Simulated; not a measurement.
Reactions of C$_{2}$H$_{5}$BO, SMILES `CBC=O`.

Program: an electronic-structure code. Geometries: PBE0-D4/def2-TZVP. ΔE: electronic, gas phase. CBS: MP2 limit from def2 TZ/QZ plus the TZ coupled-cluster correction, frozen cores. This one scheme is used for every species. DFT in def2-TZVPP. Elements past krypton have def2 core potentials. For Sb, Se outer-core shells are correlated without core-valence functions, which leaves a few kJ/mol of doubt a bond. Scalar relativity is left out up to krypton. Each species was taken in one conformer, which may not be the lowest. Close contacts that the SMILES don't draw, and that count in the energies: H···Al 1.95 Å in `CB[NH][AlH2]`.

```json
{"reaction": "`CBC=O` + `Cc1ccno1` → `Cc1cc(C)on1` + `BC=O`", "CCSD(T)/CBS(def2) (kJ/mol)": "34"}
{"reaction": "`CBC=O` + `CCO` → `CBOCC` + `C=O`", "CCSD(T)/CBS(def2) (kJ/mol)": "?"}
{"reaction": "`CBC=O` + `[NH2][SbH2]` → `O=C[NH][SbH2]` + `BC`", "CCSD(T)/CBS(def2) (kJ/mol)": "-62"}
{"reaction": "`CBC=O` + `C=N` → `C=NBC` + `C=O`", "CCSD(T)/CBS(def2) (kJ/mol)": "-112"}
{"reaction": "`CBC=O` + `[SiH3]S` → `CS[SiH3]` + `BC=O`", "CCSD(T)/CBS(def2) (kJ/mol)": "66"}
{"reaction": "`CBC=O` + `COC[SiH2]O` → `CB[SiH2]O` + `COCC=O`", "CCSD(T)/CBS(def2) (kJ/mol)": "17"}
{"reaction": "`CBC=O` + `NC(F)S` → `NC(F)(S)C=O` + `BC`", "CCSD(T)/CBS(def2) (kJ/mol)": "?"}
{"reaction": "`CBC=O` + `BS[SiH3]` → `BS[SiH2]BC` + `C=O`", "CCSD(T)/CBS(def2) (kJ/mol)": "13"}
{"reaction": "`CBC=O` + `OC=[Se]` → `CBOC=[Se]` + `C=O`", "CCSD(T)/CBS(def2) (kJ/mol)": "?"}
{"reaction": "`CBC=O` + `[NH2][AlH2]` → `CB[NH][AlH2]` + `C=O`", "CCSD(T)/CBS(def2) (kJ/mol)": "-121"}
```

(1) Fill in the missing values. (Estimate.)

Largest T1 diagnostic: 0.021, for `BC=O`.

Results:

(1) The calculation gave: `CBC=O` + `CCO` → `CBOCC` + `C=O`: -156.1 kJ/mol; `CBC=O` + `NC(F)S` → `NC(F)(S)C=O` + `BC`: +1.7 kJ/mol; `CBC=O` + `OC=[Se]` → `CBOC=[Se]` + `C=O`: -129.7 kJ/mol.

Wall-clock times of runs on species here (4 to 14 atoms): PBE0-D4/def2-TZVPP single point (25 runs), 0.35 to 7 s each on 2 to 4 threads, plus one NVIDIA H100 GPU for one of the runs; PBE0-D4/def2-TZVP vibrational analysis (22 runs), 4 s to 5.1 min each on 2 to 4 threads, plus one NVIDIA H100 GPU for one of the runs. They ran on various AMD EPYC, Arm Neoverse and Intel Xeon processors (where recorded). Some hosts and some GPUs were shared, so the times are rough. The program was a development build.
